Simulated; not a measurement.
All-electron atom: the uranium ion U33+ in [Kr] 4d10 4f13. All-electron calculation, Dirac Kohn-Sham, relativistic LDA (MacDonald-Vosko exchange, VWN5 correlation), spin-unpolarised, spherical densities, finite nucleus; open shells fill j = l - 1/2 first; Fermi nuclear charge, rms radius 5.8571 fm. Program: a radial shooting solver on a logarithmic mesh with Libxc functionals.

Unscreened Slater integrals over Kohn-Sham orbitals (cm^-1). Large and small components are both included.

| integral | value |
|---|---|
| F0(4f7/2,4f7/2) | 589860 |
| F2(4f7/2,4f7/2) | 309100 |
| F4(4f7/2,4f7/2) | 200810 |
| F6(4f7/2,4f7/2) | 146620 |
| F0(4f7/2,4f5/2) | 593760 |
| F2(4f7/2,4f5/2) | 310610 |
| F4(4f7/2,4f5/2) | 201670 |
| G2(4f7/2,4f5/2) | 307620 |
| G4(4f7/2,4f5/2) | 199820 |
| G6(4f7/2,4f5/2) | 145880 |
| F0(4f7/2,4d5/2) | 570070 |
| F2(4f7/2,4d5/2) | 284170 |
| F4(4f7/2,4d5/2) | 184390 |
| G1(4f7/2,4d5/2) | 302780 |
| G3(4f7/2,4d5/2) | 204560 |
| G5(4f7/2,4d5/2) | 148960 |
| F0(4f7/2,4d3/2) | 578730 |
| F2(4f7/2,4d3/2) | 289740 |
| G3(4f7/2,4d3/2) | 210120 |
| G5(4f7/2,4d3/2) | 152580 |
| F0(4f5/2,4f5/2) | 597760 |
| F2(4f5/2,4f5/2) | 312260 |
| F4(4f5/2,4f5/2) | 202640 |
| F0(4f5/2,4d5/2) | 573470 |
| F2(4f5/2,4d5/2) | 284380 |
| F4(4f5/2,4d5/2) | 184060 |
| G1(4f5/2,4d5/2) | 299910 |
| G3(4f5/2,4d5/2) | 202740 |
| G5(4f5/2,4d5/2) | 147660 |
| F0(4f5/2,4d3/2) | 582330 |
| F2(4f5/2,4d3/2) | 290180 |
| G1(4f5/2,4d3/2) | 313630 |
| G3(4f5/2,4d3/2) | 210620 |
| F0(4d5/2,4d5/2) | 560460 |
| F2(4d5/2,4d5/2) | 285770 |
| F4(4d5/2,4d5/2) | 193420 |
| F0(4d5/2,4d3/2) | 568270 |
| F2(4d5/2,4d3/2) | 288850 |
| G2(4d5/2,4d3/2) | 286740 |
| G4(4d5/2,4d3/2) | 194140 |
| F0(4d3/2,4d3/2) | 576570 |
| F2(4d3/2,4d3/2) | 292710 |

Time and hardware: the run behind this needed 0.12 s of wall time on one thread (processor not recorded).
